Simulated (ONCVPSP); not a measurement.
**protactinium (Pa), ONCV: configuration errors across variants**

```json
{"Element": "protactinium (Pa)", "Generator": "ONCVPSP 4.0.1", "Type": "optimised norm-conserving Vanderbilt (ONCV)", "Functional": "PBEsol", "Relativity": "scalar-relativistic", "Frozen core": "[Xe] 4f14", "Valence charge": "23", "Reference configuration": "5d10 5f2 6s2 6p6 6d1 7s1 (charge +1)", "Partial waves": "6s+7s: rc 2.70 bohr, ncon 3, nbas 7, qcut 3.9 1/bohr, 2 projectors; 6p: rc 2.60 bohr, ncon 4, nbas 8, qcut 5.8 1/bohr, 2 projectors, debl 0.4 Ha; 5d+6d: rc 1.45 bohr, ncon 4, nbas 9, qcut 10.4 1/bohr, 2 projectors; 5f: rc 1.75 bohr, ncon 4, nbas 9, qcut 11.5 1/bohr, 2 projectors, debl 4 Ha", "Local potential": "polynomial inside 0.95 bohr (lpopt 5, dvloc0 0 Ha)", "Core correction": "Teter function fitted to the true core (icmod 2), fcfact 0.65"}
```

In the p channel the program set the typed energies aside and used -1.043, 0.250 Ha.

All-electron excitation energies from the reference (eV): (1) 5d10 5f2 6s2 6p6 6d1 7s2 -6.628; (2) 5d10 5f2 6s2 6p6 6d1 7s0 11.813; (3) 5d10 5f2 6s2 6p6 6d0 7s0 29.666; (4) 5d10 5f2 6s2 6p6 6d2 7s0 1.399.

A true bound ghost makes a file unfit for plane-wave use even where its test errors are small: the radial tests pick states by their node count and pass the ghost by.

Errors AE − PS in meV (a dash: test not solved or not reliable):

```tsv
change	(1)	(2)	(3)	(4)	bound ghosts	GHOST(+) flags above zero
base	+3.0	-7.0	-13	-6.5	s, p	s
d: rc 1.08	+3.0	-7.0	-13	-6.7	s, p	s
d: rc 1.18	+3.0	-7.0	-13	-6.7	s, p	s
d: rc 1.34	+3.0	-7.0	-13	-6.6	s, p	s
d: rc 1.6	+3.0	-7.1	-13	-6.4	s, p	s
d: rc 1.68	+3.0	-7.1	-13	-6.9	s, p, d	s
d: rc 1.86	+3.0	-7.1	-14	-6.1	s, p	s
```

(1) Give the same row for: d: rc 2.08.

Answers

(1) +3.0, -7.1, -14, -5.9; bound ghosts: s, p; GHOST(+) flags above zero: s.

Cost: 8 timed runs behind this needed 6.4 to 6.9 s of wall time each (median 6.6 s), on one thread (processor not recorded).
